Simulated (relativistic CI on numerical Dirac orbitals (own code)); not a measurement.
Method of calculation: Dirac-Coulomb-Breit CI, orbitals from a KLI potential per configuration, model QED, unscaled Slater integrals (own radial code, finite nucleus).

The strongest absorption lines from the ground level of an ion, among the configurations computed and to levels below about 460 eV (vacuum wavelength in nm, gf): 3.4281 (0.44), 3.4428 (5.7), 3.4887 (1), 3.5020 (2.1), 3.7837 (0.57), 4.1485 (0.35), 4.1527 (0.47), 4.2313 (0.43).

Question: Which ion is it?
A. Bi⁴⁴⁺
B. Fr⁴⁸⁺
C. Pa⁵⁴⁺
D. Pa⁵²⁺

Answer: D. Pa⁵²⁺ has 39 electrons and the ground level 4s2 4p6 4d3 2D_3/2; the strongest line goes to 4s2 4p6 4d2 4f 2F°_5/2. The pattern of lines fixes the number of electrons, and along that sequence the line energies rise steadily with the charge (about as its square where n changes within one kind of shell, about linearly where n is kept but much faster in heavy ions where fine structure, which grows about as Z⁴, sets the gap, and irregularly where shells cross), which fixes Z. Configurations outside the model, such as inner-shell arrays, can give stronger lines. At this charge energies of transitions that change n are usually good to better than 1 %, and those within a shell (Δn = 0) to a few per cent.

LS names give the leading component of a level, which can be under half, so a name can repeat, a term be missing and a line seem to break the LS rules.

The calculation behind this took 1.4 s on one thread of Arm Neoverse V2. The host was shared with other jobs.
